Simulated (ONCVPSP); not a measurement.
PBEsol ONCV dataset for neptunium, fully relativistic all-electron reference.

| Quantity | Value |
| --- | --- |
| Element | neptunium (Np) |
| Generator | ONCVPSP 4.0.1 |
| Type | optimised norm-conserving Vanderbilt (ONCV) |
| Functional | PBEsol |
| Relativity | fully relativistic |
| Frozen core | [Xe] 4f14 5d10 |
| Valence charge | 15 |
| Reference configuration | 5f4 6s2 6p6 6d1.5 7s1.5 |
| Partial waves | 6s+7s: rc 1.90 bohr, ncon 4, nbas 7, qcut 5.5 1/bohr, 2 projectors; 6p: rc 2.85 bohr, ncon 4, nbas 7, qcut 5.2 1/bohr, 2 projectors, debl 1.9 Ha; 6d: rc 4.00 bohr, ncon 4, nbas 8, qcut 4.2 1/bohr, 3 projectors, debl 2.3 Ha; 5f: rc 1.90 bohr, ncon 5, nbas 10, qcut 9.6 1/bohr, 2 projectors, debl 3.5 Ha |
| Local potential | polynomial inside 1.80 bohr (lpopt 5, dvloc0 0 Ha) |
| Core correction | polynomial model core, fcfact 0.35 |

Open shells are filled in proportion to 2j + 1.

All-electron outer shells of the reference configuration (PBEsol, scalar-relativistic, ld1.x):

| shell | level (eV) | outermost node (bohr) | outermost maximum (bohr) |
| --- | --- | --- | --- |
| 5d | -104.18 | 0.42 | 0.78 |
| 6s | -49.56 | 0.76 | 1.32 |
| 6p | -23.60 | 0.87 | 1.58 |
| 7s | -4.17 | 1.71 | 3.42 |
| 5f | -3.86 | 0.43 | 1.02 |
| 6d | -2.05 | 1.05 | 2.38 |
| 7p | -1.05 | 2.18 | 4.98 |

Question: Does this generation succeed?

Answer: No. ONCVPSP 4.0.1 stopped with "ERROR pspot: first pseudo wave function has node, program will stop": the optimised pseudo-wave of the first projector has a node, so the radial equation cannot be inverted for a potential. It happened in the s channel.

The ONCVPSP run behind this lasted 1.1 s of wall time on one thread (processor not recorded).
